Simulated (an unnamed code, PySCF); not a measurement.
Spin states of C4O4Os (SMILES [O+]#[C-]->[Os](<-[C-]#[O+])(<-[C-]#[O+])<-[C-]#[O+]), each relaxed with B3LYP-D3(BJ)/def2-TZVP.
State 1 (charge 0, multiplicity 1):
```xyz
9

Os    -0.00991    -0.01475    -0.02641
O      1.10258     1.87673    -2.18430
C      0.57487     1.19800    -1.43289
O      0.88399    -1.77999     2.33087
C      0.43381    -1.16277     1.48226
O     -0.69715    -2.32973    -1.93387
C     -0.31951    -1.50116    -1.24485
O     -1.33941     2.17332     1.68081
C     -0.73430     1.40657     1.08936
```
State 2 (charge 0, multiplicity 3):
```xyz
9

Os    -0.01160    -0.01482    -0.02657
O      0.21389     1.94965    -2.43409
C      0.12643     1.22902    -1.55172
O     -0.04531    -1.96857     2.39997
C     -0.03773    -1.25240     1.50971
O      0.22148    -2.43456    -1.97510
C      0.14070    -1.54697    -1.26013
O     -0.43675     2.39394     1.90302
C     -0.27615     1.51094     1.19589
```

Singlets are restricted, other states unrestricted; no spin–orbit coupling, no relativity up to Kr; see below for the cores. The largest T1 diagnostic is 0.023.

Correlated levels freeze the inner cores; with def2 sets outer-core shells near the valence are correlated too.

The values were computed with the unnamed code; PySCF for the dispersion terms. Values without a source in brackets are computed. In def2 rows elements past Kr take small-core potentials, without spin–orbit coupling.

PBE/def2-TZVPP gives 30.42 kcal/mol for the energy of the multiplicity-3 state less that of the multiplicity-1 state.

Task: Where do these levels fall relative to PBE: PBE-D3(BJ)/def2-TZVPP, r2SCAN/def2-TZVPP, PBE0/def2-TZVPP, wB97M-V/def2-TZVPP, B2PLYP/def2-TZVPP, CCSD(T)/def2-SVP.

Result: PBE-D3(BJ)/def2-TZVPP -0.02; r2SCAN/def2-TZVPP -5.11; PBE0/def2-TZVPP -6.72; wB97M-V/def2-TZVPP -9.10; B2PLYP/def2-TZVPP 1.08; CCSD(T)/def2-SVP -1.52 kcal/mol. 1 of 6 lie above PBE; the widest gap is to wB97M-V/def2-TZVPP.
